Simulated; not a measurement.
The same group exchange along the group B, Al, Ga, In.

Program: an electronic-structure code. Geometries: PBE0-D4/def2-TZVP. ΔE: electronic, gas phase. CBS: MP2 limit from def2 TZ/QZ plus the TZ coupled-cluster correction, frozen cores. This one scheme is used for every species. DFT in def2-TZVPP. def2 core potentials past Kr. For Ga, In, Se outer-core shells are correlated without core-valence functions, which leaves a few kJ/mol of doubt a bond. Scalar relativity is left out up to krypton. Each species was taken in one conformer, which may not be the lowest.

| reaction | CCSD(T)/CBS(def2) (kcal/mol) |
| --- | --- |
| `FB[SeH]` + `C1OCS1` → `[SeH]C1OCS1` + `BF` | 25.1 |
| `[F][AlH][SeH]` + `C1OCS1` → `[SeH]C1OCS1` + `[F][AlH2]` | 37.5 |
| `[F][GaH][SeH]` + `C1OCS1` → `[SeH]C1OCS1` + `[F][GaH2]` | ? |
| `[F][InH][SeH]` + `C1OCS1` → `[SeH]C1OCS1` + `[F][InH2]` | 35.3 |

**Question.** Fill in the missing values. (Best estimate.)

**Answer.** The calculation gave: `[F][GaH][SeH]` + `C1OCS1` → `[SeH]C1OCS1` + `[F][GaH2]`: +33.9 kcal/mol.

Largest T1 diagnostic: 0.016, for `[F][InH2]`.

Wall times of runs on species here (4 to 9 atoms): PBE0-D4/def2-TZVPP single point (10 runs), 0.3 to 3.8 s each; PBE0-D4/def2-TZVP vibrational analysis (9 runs), 2.1 s to 1.9 min each. They ran on 2 to 4 threads of various AMD EPYC, Arm Neoverse and Intel Xeon processors (where recorded). Some hosts were shared, and the program was a development build.
